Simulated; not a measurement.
Start from `FB1SC1[SiH3]` and change one atom or group to get `CC1SB1F`.

PBE0-D4/def2-TZVP geometries, multiplicity 1.

| property | `FB1SC1[SiH3]` |
| --- | --- |
| LUMO energy (B3LYP/def2-TZVPP) / eV | -1.01 |
| HOMO–LUMO gap (ωB97M-V/def2-TZVPP) / eV | 10.82 |
| HOMO energy (B3LYP/def2-TZVPP) / eV | -7.31 |
| LUMO energy (ωB97M-V/def2-TZVPP) / eV | 1.13 |
| HOMO–LUMO gap (PBE0/def2-TZVPP) / eV | 6.77 |
| LUMO energy (PBE0/def2-TZVPP) / eV | -0.79 |

What does the change do to each property? (Estimate.)

The program gave:
| property | `CC1SB1F` | shift |
| --- | --- | --- |
| LUMO energy (B3LYP/def2-TZVPP) / eV | -0.67 | 0.34 |
| HOMO–LUMO gap (ωB97M-V/def2-TZVPP) / eV | 11.31 | 0.49 |
| HOMO energy (B3LYP/def2-TZVPP) / eV | -7.37 | -0.06 |
| LUMO energy (ωB97M-V/def2-TZVPP) / eV | 1.53 | 0.40 |
| HOMO–LUMO gap (PBE0/def2-TZVPP) / eV | 7.17 | 0.40 |
| LUMO energy (PBE0/def2-TZVPP) / eV | -0.45 | 0.34 |

With PBE0 the HOMO falls by 0.07 eV and the LUMO rises by 0.34 eV, so the gap widens by about 0.41 eV. PBE moves the HOMO by -0.05 eV and ωB97M-V by -0.09 eV.

B3LYP here is the variant with VWN-RPA as its local correlation; programs differ in this.

Positive LUMOs are unbound, so they and the gaps depend on the basis.

Wall times of runs on species here (9 atoms): PBE0-D4/def2-TZVPP single point (2 runs), 2.5 to 3.9 s each on 2 to 4 threads; PBE0-D4/def2-TZVP vibrational analysis, 3.2 min on 2 threads. They ran on Arm Neoverse V1 or Arm Neoverse V2. The hosts were shared, and the program was a development build.
